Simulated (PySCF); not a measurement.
Rigid-rotor lines calculated for a species of formula C7H18OSi (commonest isotopes; PySCF 2.14.0, PBE0-D3(BJ)/def2-SVP geometry optimisation, gas phase), labelled J(Ka,Kc):

```
     transition     MHz
2(1,1) ← 1(1,0)  2305.5
2(1,2) ← 1(1,1)  2256.6
1(0,1) ← 0(0,0)  1140.5
1(1,1) ← 0(0,0)  2872.4
2(0,2) ← 1(0,1)  2280.8
```

(1) Find the rotational constants.

(2) What moments of inertia, asymmetry and inertial defect follow?

(3) Which dipole components do these lines need?

(4) Predict further lines from these constants: 3(3,1) ← 3(2,2); 3(3,0) ← 2(2,1); 1(1,1) ← 1(0,1); 3(3,1) ← 2(2,1); 1(1,0) ← 1(0,1); 3(3,0) ← 2(2,0); 3(2,1) ← 3(1,2); 3(2,1) ← 2(1,1); 2(2,0) ← 1(1,1); 3(1,3) ← 3(0,3); 2(1,1) ← 2(0,2); 2(0,2) ← 1(1,1); 3(0,3) ← 2(1,2); 3(2,2) ← 3(1,3); 3(1,2) ← 3(0,3); 2(2,0) ← 1(1,0).

(5) Which structure gave them?

Results:

(1) 1(0,1) ← 0(0,0) is B + C, 2(1,1) ← 1(1,0) is 3B + C and 2(1,2) ← 1(1,1) is B + 3C, so B − C is half the difference of the last two, 24.5 MHz. 1(1,1) ← 0(0,0) is A + C. A = 2314.4, B = 582.5, C = 558.1 MHz.

(2) I = 505379 MHz·u·Å² over each constant: Ia = 218.36, Ib = 867.65, Ic = 905.61 u·Å²; κ = (2B − A − C)/(A − C) = -0.972 (near-prolate asymmetric top); Δ = Ic − Ia − Ib = -180.40 u·Å².

(3) μa and μb (a-type: ΔKa even, ΔKc odd; b-type: both odd). The calculation gives |μa| = 0.66 D, |μb| = 0.53 D, |μc| = 0.57 D.

(4) 
| transition | MHz | type | branch |
| --- | --- | --- | --- |
| 2(0,2) ← 1(1,1) | 549 | b | R |
| 3(1,3) ← 3(0,3) | 1672 | c | Q |
| 3(0,3) ← 2(1,2) | 1713 | b | R |
| 1(1,1) ← 1(0,1) | 1732 | c | Q |
| 1(1,0) ← 1(0,1) | 1756 | b | Q |
| 2(1,1) ← 2(0,2) | 1781 | b | Q |
| 3(1,2) ← 3(0,3) | 1819 | b | Q |
| 3(2,1) ← 3(1,2) | 5161 | b | Q |
| 3(2,2) ← 3(1,3) | 5306 | b | Q |
| 2(2,0) ← 1(1,0) | 7501 | c | R |
| 2(2,0) ← 1(1,1) | 7526 | b | R |
| 3(2,1) ← 2(1,1) | 8619 | c | R |
| 3(3,1) ← 3(2,2) | 8721 | b | Q |
| 3(3,0) ← 2(2,0) | 12142 | c | R |
| 3(3,1) ← 2(2,1) | 12142 | c | R |
| 3(3,0) ← 2(2,1) | 12142 | b | R |

(5) butoxytrimethylsilane, `CCCCO[Si](C)(C)C`, point group C1. Three constants can't fix a structure by themselves; this is the one that was computed:
```xyz
27
C7H18OSi angstrom
C      3.824   -0.331   -1.335
C      2.484    0.132   -0.788
C      2.103   -0.545    0.521
C      0.755   -0.103    1.057
O     -0.250   -0.407    0.129
Si    -1.856    0.071    0.240
C     -2.675   -0.625   -1.287
C     -1.958    1.945    0.270
C     -2.621   -0.640    1.800
H      4.070    0.170   -2.285
H      4.644   -0.122   -0.628
H      3.823   -1.417   -1.524
H      2.499    1.227   -0.637
H      1.686   -0.063   -1.522
H      2.077   -1.639    0.378
H      2.869   -0.345    1.291
H      0.557   -0.606    2.024
H      0.783    0.987    1.265
H     -2.204   -0.224   -2.198
H     -2.579   -1.722   -1.313
H     -3.747   -0.374   -1.316
H     -1.445    2.369    1.148
H     -3.008    2.278    0.310
H     -1.499    2.379   -0.633
H     -2.538   -1.738    1.813
H     -2.132   -0.252    2.708
H     -3.690   -0.382    1.864
```

The values belong to one conformer (point group C1) with, in the numbering `[CH3:1][CH2:2][CH2:3][CH2:4][O:5][Si:6]([CH3:7])([CH3:8])[CH3:9]`, C1–C2–C3–C4 -179°, C2–C3–C4–O5 60°, C3–C4–O5–Si6 -172°. No PBE0-D3(BJ)/def2-SVP frequencies stand behind this structure, so it isn't proved a minimum. These are rigid-rotor constants of the computed structure; measured ground-state constants (B0) also hold zero-point vibration. A rigid rotor knows nothing of internal rotation, which can split or shift real lines.

Time and hardware: the PBE0-D3(BJ)/def2-SVP geometry optimisation behind this (27 atoms in its input) took 5.3 min (wall time) on one thread of Intel Xeon Platinum 8488C, with a peak memory of 1.1 GiB. The host was shared with other jobs.
